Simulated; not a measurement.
`C[SiH2]C(F)S` → `FCS` + `C[SiH]` at 500 K and 1 bar (silylene formation by 1,1-elimination).

Isolated molecules relaxed with PBE0-D4/def2-TZVP; ΔE leaves out vibrations. CCSD(T)/CBS adds triple-zeta CCSD(T) − MP2 to the extrapolated MP2 energy (def2 sets, frozen cores). This one scheme is used for every species. One conformer a species, not always the lowest.

```tsv
species	CCSD(T)/CBS energy (Eh)	H − E (kJ/mol)	S (J/(mol·K))
`C[SiH2]C(F)S`	-866.96013	270.3	435.0
`FCS`	-537.40796	130.0	305.7
`C[SiH]`	-329.46712	135.7	295.1
```

H − E and S are ideal-gas, rigid-rotor, harmonic terms from PBE0-D4/def2-TZVP, for one conformer and one mirror image of each species. 1 Eh = 2625.50 kJ/mol, R = 8.31446 J/(mol·K).

Task: By hand: ΔE, ΔH, ΔS and ΔG.

Result: ΔE = (-537.40796) + (-329.46712) − (-866.96013) = 0.08505 Eh = 223.3 kJ/mol. Δ(H − E) = 130.0 + 135.7 − 270.3 = -4.6, so ΔH = 218.7 kJ/mol. ΔS = 305.7 + 295.1 − 435.0 = 165.8 J/(mol·K). ΔG = 218.7 − 500 × (165.8)/1000 = 135.8 kJ/mol.

Task: By hand: the equilibrium constant, and the temperature at which ΔG would vanish if ΔH and ΔS stayed fixed.

Result: log₁₀ K = −ΔG/(RT ln 10) = -14.2. ΔG = 0 at ΔH/ΔS = 1319 K.

The number of gas molecules changes by +1, which sets the sign of ΔS. A doubt of 5 kJ/mol in ΔE shifts log₁₀ K by 0.5 here. Other conformers and mirror images would add mixing entropy, several J/(mol·K) or more a flexible species. Modes under 60 cm⁻¹, often nearly free rotors, make the harmonic entropy too high. These are equilibria of isolated gas molecules and say nothing of rates. Largest T1 diagnostic: 0.012 (customary marks: 0.02 for closed shells, 0.045 for open ones).

Wall times of runs on species here (6 to 12 atoms): PBE0-D4/def2-TZVP relaxation (3 runs), 9 to 15 s each; PBE0-D4/def2-TZVP vibrational analysis (3 runs), 24 s to 3.7 min each. They ran on 2 to 4 threads of Arm Neoverse V1 or Intel Xeon Platinum 8559C (where recorded). Some hosts were shared, so the times are rough. The program was a development build.
